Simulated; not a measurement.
Consider the redistribution: `[CH3][GeH]([F])[SiH3]` + `BBO` → `[OH][GeH]([F])[SiH3]` + `BBC`.

Gas-phase electronic energies from the program, PBE0-D4/def2-TZVP geometries. CCSD(T)/CBS is the MP2 limit (def2-TZVPP, def2-QZVPP) plus CCSD(T) − MP2 in def2-TZVPP, frozen cores. Functionals use def2-TZVPP. For Ge outer-core shells are correlated without core-valence functions, which leaves a few kJ/mol of doubt a bond. Scalar relativity is left out up to krypton. One conformer a species, not always the lowest.

CCSD(T)/CBS gives +0.80 eV.

Q: Another level gave +0.77 eV. Which?
A. B97M-V/def2-TZVPP
B. RPA@PBE/def2-TZVPP
C. BHLYP-D4/def2-TZVPP
D. r2SCANh/def2-TZVPP

A: C. BHLYP-D4 0.77, r2SCANh 0.73, RPA@PBE/def2-TZVPP 0.85, B97M-V 0.68 eV.

Largest T1 diagnostic among the species: 0.013.

In def2-TZVPP, CCSD(T) changes the Hartree–Fock value by +0.07 eV (the triples alone add +0.01 eV) and MP2 changes it by +0.07 eV. From r2SCAN to r2SCAN0 (25 % exact exchange), in def2-TZVPP and without D4, ΔE moves by +0.03 eV. At CCSD(T), def2-SVP lies +0.15 eV from the extrapolated value and def2-TZVPP +0.01 eV.

CCSD(T)/CBS has its own doubt, a few kJ/mol and more with outer-core shells, so smaller differences from it don't rank the levels.

Wall times of runs on species here (7 to 11 atoms): BHLYP-D4/def2-TZVPP single point (4 runs), 1.4 to 3.7 s each; PBE0-D4/def2-TZVP vibrational analysis (4 runs), 35 s to 2.5 min each. They ran on 2 to 4 threads of Arm Neoverse V1 or Arm Neoverse V2. The hosts were shared, so the times are rough. The program was a development build.
